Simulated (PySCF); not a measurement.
Geometry (Å), X unknown:
| atom | x | y | z |
| --- | --- | --- | --- |
| X1 | 0.01 | -0.01 | -2.58 |
| P2 | 0.00 | -0.01 | -0.23 |
| C3 | 1.27 | -1.06 | 0.55 |
| C4 | 0.27 | 1.63 | 0.53 |
| C5 | -1.56 | -0.59 | 0.52 |
| H6 | 1.20 | -1.02 | 1.65 |
| H7 | 2.27 | -0.72 | 0.24 |
| H8 | 1.15 | -2.10 | 0.21 |
| H9 | 1.24 | 2.03 | 0.20 |
| H10 | -0.52 | 2.32 | 0.20 |
| H11 | 0.27 | 1.56 | 1.63 |
| H12 | -2.38 | 0.06 | 0.19 |
| H13 | -1.77 | -1.61 | 0.19 |
| H14 | -1.50 | -0.57 | 1.62 |
| Cl15 | 0.01 | 0.00 | -4.87 |

Total charge 0, multiplicity 1, PBE0-D3(BJ)/def2-SVP geometry.

GIAO shieldings of the other atoms, PBE0, x2c-TZVPall-2c with free s on X and pcSseg-1 elsewhere, two-component X2C with screened spin–orbit coupling, gas phase (PySCF).

```
                          atoms  spin-free (ppm)  with spin–orbit (ppm)
                           Cl15           1037.4                 1064.1
                             P2            382.8                  392.6
                       C3/C4/C5            166.7                  167.6
H6/H7/H8/H9/H10/H11/H12/H13/H14            29.97                  29.96
```

The difference holds spin–orbit coupling and the nuclei's own spin-dependent field terms, which count from fluorine on.

What is X, and roughly what is its own shielding with spin–orbit coupling?

Results:

X is silver (Ag); σ = 4013 ppm at X1. The compound is Ag(PMe3)Cl (SMILES C[P](C)(C)->[Ag][Cl]).

Timing: of two timed runs behind this (inputs of 15 atoms), the shorter took 87 s of wall time and the longer 5.5 min, on one thread of Arm Neoverse V2. The hosts were shared, so the times are rough.
